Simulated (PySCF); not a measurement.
Caution: the restricted solution is unstable towards spin-unrestricted or complex orbitals, so a lower solution exists.

# CH2B2 (charge 0, multiplicity 1)

These are PBE0-D3(BJ)/def2-TZVP in PySCF values and carry that method's errors. In this run the bonds changed from the drawn structure B1=BC1.

```
Quantity                        Value
-------------  ----------------------
HOMO                         -6.29 eV
dipole moment                  2.66 D
LUMO                         -3.72 eV
HOMO–LUMO gap                 2.57 eV
total energy              -88.6844 Ha
cost           roughly 9 core-seconds
```

```xyz
5

B      0.6864    -0.0131    -0.2144
B      2.3462    -0.0455    -0.7327
C     -0.6371     0.0123     0.1990
H     -1.2509     0.9086     0.1489
H     -1.1445    -0.8623     0.5991
```
Charge 0, spin multiplicity 1.
